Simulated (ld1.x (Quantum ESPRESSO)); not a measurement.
## Cd (Z = 48): excitation energies, all-electron against TM

ld1.x (Quantum ESPRESSO) 7.5 input, shortened:

```
&input
   title='Cd', zed=48., rel=2, dft='PW91', iswitch=3,
   config='[Kr] 4d10 5s2 5p0', rel_dist='average'
 /
 &inputp
   pseudotype=2, tm=.true., lloc=1,
   nlcc=.true., new_core_ps=.true., rcore=0.80
 /
3
4S  1  0   2.00   0.00  0.90  0.90  0.0
4D  3  2  10.00   0.00  1.75  1.75  0.0
4P  2  1   6.00   0.00  1.60  1.60  0.0
 &test
   configts(1)='4s2 4p6 4d10 5s2 5p0'
 /
```

Open shells are filled in proportion to 2j + 1 (rel_dist='average').

Occupied shells without a wave of their own: 5s. They enter only through the test configuration that unscreens the potential, and ld1.x also counts them in the model core charge.

Energies are relative to the spin-unpolarised reference configuration 4s2 4p6 4d10 5s2 5p0; without spin polarisation the order of configurations can differ from experiment. The p channel is local and has no spin–orbit splitting in the pseudo-atom.

ld1.x takes every shell without a wave as core, so the model core holds the 5s electrons as well and exchange and correlation see them twice. This cancels in the reference configuration, but the file is broken for other ones, and its errors say nothing about a proper core correction.

```
 valence configuration  charge  ΔE all-electron (eV)  error AE − PS (meV)
  4s2 4p6 4d10 5s1 5p0      +1                 9.347                 -558
  4s2 4p6 4d10 5s0 5p0      +2                26.558                -1556
   4s2 4p6 4d9 5s0 5p0      +3                64.650                -2204
  4s2 4p5 4d10 5s2 5p0      +1                74.409                  -43
  4s2 4p6 4d10 5s0 5p2       0                 9.724                 -460
4s2 4p6 4d10 5s1.5 5p0    +0.5                 3.747                 -224
   4s2 4p6 4d8 5s0 5p0      +4               118.794                -2836
```

Levels in the configuration 4s2 4p6 4d8 5s0 5p0:

```
   level  all-electron (eV)  pseudo (eV)
4s j=1/2           -159.491     -160.049
4p j=1/2           -124.214     -120.741
4p j=3/2           -118.178     -120.741
4d j=3/2            -63.092      -63.694
4d j=5/2            -62.259      -62.867
```

A Bessel basis up to 400 Ry misses an occupied level by 1.64 Ry, so cutoffs and ghosts were not judged. The potential misses its own reference levels by up to 3.9 eV, so it is not fit for use.

Timing: the calculation behind this took 2.4 s (wall time) on one thread (processor not recorded).
